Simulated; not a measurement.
Q: Valence configurations of Cm+ (all share [Rn]). Method: Dirac Kohn-Sham, PBE, spin-unpolarised, spherical densities, point nucleus; open shells fill j = l - 1/2 first; computed with a radial shooting solver on a logarithmic mesh with Libxc functionals. Order these by energy: 5f6 6d1 7s1 7p1; 5f9; 5f7 6d0.5 7s1.5; 5f6 7s2 7p1; 5f7 6d2; 5f5 6d2 7s2; 5f6.5 6d0.5 7s2; 5f7 7s1 7p1; 5f6 6d1 7s2; 5f7 7s2.

A: From the lowest, in eV above it: 5f7 7s2 0.000; 5f7 6d0.5 7s1.5 0.737; 5f9 0.988; 5f6.5 6d0.5 7s2 2.494; 5f7 6d2 3.357; 5f7 7s1 7p1 3.755; 5f6 6d1 7s2 5.639; 5f6 7s2 7p1 9.214; 5f6 6d1 7s1 7p1 9.636; 5f5 6d2 7s2 15.539. NIST lists [Rn] 5f7 7s2 as the ground configuration; this level of theory agrees among the configurations tried. The energies are those of spherical spin-averaged densities, not of single terms.

Cost: 10 timed runs behind this needed 0.31 to 0.34 s of wall time each (median 0.32 s), on one thread (processor not recorded).
